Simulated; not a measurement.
One start relaxed at several levels (unnamed code in def2-TZVP with def2 ECPs; correlated levels with the program's default frozen cores; the program runs unrestricted): PbCl, multiplicity 2.

```xyz
2

Pb    -0.6926    -0.7758    -0.7466
Cl     0.6926     0.7758     0.7466
```
Charge 0, spin multiplicity 2.

CCSD(T) started from a stationary point reached with PBE0/def2-TZVP with def2 ECPs. Bonds are judged by distance (1.2 times the sum of covalent radii, 1.32 for bridging hydrogen, 1.5 where pieces are held stiffly; atoms across a flat four-ring of two O, N, S or halogen bridges, and doubly bridged s-block atoms, are not joined).

The multiplicity alone is fixed; the levels may sit in different spatial states.

```json
[
 {"level": "PBE", "first stationary point": "minimum", "lowering from it (kcal/mol)": "0.0", "final structure": "same bonds", "point group": "C∞v", "Cl–Pb bonds (Å)": "2.483", "lowest mode (cm⁻¹)": "302", "rough cost (core-s, shared machine)": "40"},
 {"level": "r2SCAN", "first stationary point": "minimum", "lowering from it (kcal/mol)": "0.0", "final structure": "same bonds", "point group": "C∞v", "Cl–Pb bonds (Å)": "2.469", "lowest mode (cm⁻¹)": "312", "rough cost (core-s, shared machine)": "60"},
 {"level": "B3LYP (VWN5)", "first stationary point": "minimum", "lowering from it (kcal/mol)": "0.0", "final structure": "same bonds", "point group": "C∞v", "Cl–Pb bonds (Å)": "2.492", "lowest mode (cm⁻¹)": "300", "rough cost (core-s, shared machine)": "50"},
 {"level": "PBE0", "first stationary point": "minimum", "lowering from it (kcal/mol)": "0.0", "final structure": "same bonds", "point group": "C∞v", "Cl–Pb bonds (Å)": "2.462", "lowest mode (cm⁻¹)": "313", "rough cost (core-s, shared machine)": "50"},
 {"level": "CCSD(T)", "first stationary point": "minimum", "lowering from it (kcal/mol)": "0.0", "final structure": "same bonds", "point group": "C∞v", "Cl–Pb bonds (Å)": "?", "lowest mode (cm⁻¹)": "?", "rough cost (core-s, shared machine)": "2000 (from a pre-relaxed start)"}
]
```

Estimate the withheld CCSD(T) entries.


- CCSD(T), Cl–Pb bonds (Å): 2.470
- CCSD(T), lowest mode (cm⁻¹): 316

No other multiplicity that converged ends lower. Spin–orbit coupling is left out, which matters for heavy atoms.
PBE, r2SCAN, B3LYP (VWN5), PBE0: At the end point <S²> = 0.75.
CCSD(T): At the end point <S²> of the reference = 0.76.
CCSD(T): Frozen orbitals beyond the core potentials: 9.
